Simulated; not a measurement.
Saddle point of CH4Cl2Si, closed shell (CH₃ClSi ([CH3][Si][Cl]) + HCl → SiCl₂ + CH₄; bonds formed: Si1–Cl4, C2–H3; bonds broken: Si1–C2, H3–Cl4), PBE0-D4/def2-TZVP structure:

```xyz
8
angstrom
Si -0.1793 1.3705 -0.3434
C 0.7268 -0.4242 -0.0466
H -0.4546 -0.0835 0.8645
Cl -1.4572 0.6476 1.6415
Cl -1.5701 0.6811 -1.7642
H 1.1221 -0.4498 -1.0697
H 1.5653 -0.3353 0.6464
H 0.2468 -1.4064 0.0715
```

Energies are electronic, without zero-point energy. Barriers and step energies count from the start structure reached by relaxing down the imaginary mode; all methods use the PBE0-D4 structures, on which another method's saddle can fall below an end. Program: an electronic-structure code. Basis: def2-TZVPP, with def2-QZVPP for the basis limit. Cores are frozen in the correlated methods. B3LYP uses VWN-RPA correlation. Extrapolation: Hartree–Fock as exp(−7.88 √X), correlation as X^−2.97.

```
      method  barrier (kJ/mol)  step energy (kJ/mol)
       SPW92               7.4                -116.0
      PBE-D4              27.5                -131.2
     BLYP-D4              46.9                -138.3
   r2SCAN-D4                 ?                -135.6
      B97M-V              54.5                -138.9
     PBE0-D4              40.5                -130.6
    B3LYP-D4              55.9                -137.8
  r2SCAN0-D4              45.1                -134.4
    BHLYP-D4              73.2                -138.0
CAM-B3LYP-D4                 ?                -135.1
     wB97X-V              61.6                -131.6
     wB97M-V              58.1                -133.4
      B2PLYP              59.1                -140.5
    PBE-QIDH              50.9                -131.9
  RPA on PBE              67.0                -132.6
          HF                 ?                -149.5
         MP2              53.3                -134.1
        CCSD              76.0                -133.0
     CCSD(T)              65.4                -132.3
```

Task: Fill in the withheld barriers. (Judge from chemistry; the value comes from the calculation.)

Result: By the calculation: CAM-B3LYP-D4 62.6; HF 115.1; r2SCAN-D4 35.3 kJ/mol. Each is the energy of the saddle less that of the start structure, by the same method.

For comparison, the barrier by CCSD(T) at an estimated basis limit (MP2 extrapolated from triple and quadruple zeta, plus CCSD(T) − MP2 in triple zeta) is 61.8 kJ/mol.

The T1 diagnostic stays at or below 0.012. The restricted Hartree–Fock reference is unstable towards an unrestricted one at one or more of these structures.

Labels in which every atom is bracketed show which atoms are joined, not bond orders.

For scale, one of the runs: CCSD(T)/def2-TZVPP, 213 basis functions (an equivalent command: `dft run in.yaml --threads 4`). The run took 53 s on 4 CPU threads (shared host), with 2.8 GiB of host memory at its peak.
